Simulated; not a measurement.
Ideal-gas functions of H4NO2SV (`[NH2][V]([OH])([OH])=[S]`) at 600 K and 1 bar, from a frequency run at PBE0-D4/def2-TZVP.

Molar mass 133.05 g/mol, point group Cs (symmetry number 1), electronic degeneracy 1, moments of inertia 149.852, 213.651, 215.946 u Å². Harmonic wavenumbers (cm⁻¹, unscaled): 166, 186, 189, 237, 247, 260, 291, 309, 361, 575, 590, 613, 665, 758, 780, 796, 1516, 3565, 3696, 3897, 3899.

Use S(trans) = R[1.5 ln M + 2.5 ln T − 1.1517]; rotational temperatures θ = 24.2544 K / I; S(rot) = R[ln(√π/σ · √(T³/θAθBθC)) + 1.5]; for each mode x = 1.438777 ν̃/T, S = R[x/(eˣ − 1) − ln(1 − e⁻ˣ)] and H = RT x/(eˣ − 1); 1 cm⁻¹ = 0.0119627 kJ/mol; R = 8.31446 J/(mol·K).

Q: By hand: the entropy, in J/(mol·K).

A: Translation 184.4. Rotation: θ = 0.1619, 0.1135, 0.1123 K, giving 122.7. Vibration, mode by mode: 16.03, 15.10, 14.97, 13.12, 12.79, 12.38, 11.47, 10.99, 9.77, 6.27, 6.09, 5.82, 5.26, 4.40, 4.22, 4.10, 1.04, 0.02, 0.01, 0.01, 0.01, in all 153.9. Electronic 0.0. Sum 461.0 J/(mol·K).

Q: By hand: H − E and G − E in kJ/mol, counted from the electronic energy.

A: Zero-point energy ½ × 23596 × 0.0119627 = 141.1; thermal vibration 47.3; translation, rotation and pV give 4 RT = 20.0. H − E = 208.4 kJ/mol, and G − E = 208.4 − 600 × 461.0/1000 = -68.2 kJ/mol.

Vibration gives 33 % of the entropy. The sum counts one conformer and one mirror image; others add a mixing term.

Wall times of runs on this molecule (9 atoms): PBE0-D4/def2-TZVP relaxation, 19 s; PBE0-D4/def2-TZVP vibrational analysis, 91 s. They ran on 4 threads of Intel Xeon 6975P-C. The hosts were shared with other jobs. The program was a development build.
